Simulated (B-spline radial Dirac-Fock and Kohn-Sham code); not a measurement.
## Form factor and incoherent scattering function of I⁴²⁺

System: I⁴²⁺ in the configuration [Ne] 3s1.

Input of the calculation (task.json; shells as n, l, electrons):

```json
{"items": [{
  "Z": 53,
  "q": 42,
  "cfg": [[1, 0, 2], [2, 0, 2], [2, 1, 6], [3, 0, 1]],
  "A": 127,
  "rrms": 4.75,
  "do": ["scatter"],
  "s": [0.0, 0.09, 0.11, 0.13, 0.16, 0.2, 0.25, 0.31, 0.39, 0.48, 0.6, 0.74, 0.92, 1.14, 1.42, 1.76, 2.19, 2.72, 3.37, 4.18, 5.19, 6.45, 8.0],
  "pz": [0, 0.1, 0.2, 0.3, 0.4, 0.5, 0.6, 0.8, 1.0, 1.2, 1.4, 1.6, 1.8, 2.0, 2.5, 3.0, 4.0, 5.0, 7.0, 10.0, 15.0, 20.0, 30.0, 40.0, 60.0, 100.0],
  "hv_scatter": [1000, 2000, 5000, 20000, 50000, 100000, 500000, 1000000]
}]}
```

Command: `python xray_run.py task.json out`

The computed values come from a B-spline atomic structure program: relativistic Hartree-Fock (Dirac-Fock) wave functions, averaged over the configuration. f₀ is the Fourier transform of the spherical electron density, S the Waller-Hartree incoherent function, and s = sin θ/λ. The electron scattering factor follows from the Mott-Bethe formula f_e = 0.023934 Å⁻¹·(Z − f₀)/s².

```
s (Å⁻¹)      f₀      S  f_e (Å)
      0  11.000  0.000        –
   0.09  10.989  0.017  124.136
   0.11  10.983  0.026   83.111
   0.13  10.976  0.036   59.515
   0.16  10.964  0.055   39.301
    0.2  10.944  0.085   25.164
   0.25  10.912  0.132   16.117
   0.31  10.866  0.200   10.494
   0.39  10.789  0.311    6.642
   0.48  10.684  0.458    4.396
    0.6  10.516  0.684    2.824
   0.74  10.284  0.978    1.867
   0.92   9.938  1.382    1.218
   1.14   9.465  1.884    0.802
   1.42   8.817  2.506    0.524
   1.76   8.016  3.234    0.348
   2.19   7.039  4.136    0.229
   2.72   5.934  5.201    0.152
   3.37   4.741  6.347    0.102
   4.18   3.528  7.464    0.068
   5.19   2.472  8.421    0.045
   6.45   1.738  9.144    0.029
      8   1.331  9.679    0.019
```

f₀ starts at the number of electrons, 11, and has fallen to half at s ≈ 2.96 Å⁻¹. The sum of ⟨r²⟩ over the electrons is 0.1924 bohr². For an ion f_e diverges as s goes to zero, because of the net charge.
